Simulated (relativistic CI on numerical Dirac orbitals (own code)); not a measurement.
## Rn XXI: what numerical and physical settings do to a radial Dirac CI calculation

Reference input:

```
atom Rn  Z=86  charge=20  electrons=66
nucleus A=222  rms_radius_fm=5.6915
hamiltonian dirac-coulomb  breit=on  qed=on  c_scale=1
orbitals kli  potential=per-configuration
slater_scale 1
correlation none
mixing on
grid step=0.0125 r_max=9.6
scf mixing=0.4 start=green max_iterations=150 tolerance=2e-08 node_fill=0.05
configurations
  [Kr] 4d10 4f14 5s2 5p4
end
```

Computed lowest total energy -23407.33503 Ha, first excitation 40976.2 cm⁻¹, 12 SCF steps. Runs with settings changed; * marks those that are bad on purpose:

| Changed | Outcome | Lowest level | ΔE (Ha) | First excitation (cm⁻¹) | SCF steps | Message |
| --- | --- | --- | --- | --- | --- | --- |
| Slater scale 0.6 | converged | 5p4 3P_2 | 0.0115 | 24996.0 | 12 |  |
| start potential previous | converged | 5p4 3P_2 | 2.36e-09 | 40976.2 | 11 |  |
| start potential bare, iteration limit 20 | converged | 5p4 3P_2 | -3.14e-09 | 40976.2 | 15 |  |
| configuration list: no such shell * | refused |  |  |  | 0 | configuration [Kr] 4d10 4f14 5s2 2d4: l must be smaller than n |
| node fill of the KLI weights 5 * | converged | 5p4 3P_2 | 0.7 | 40275.8 | 12 |  |
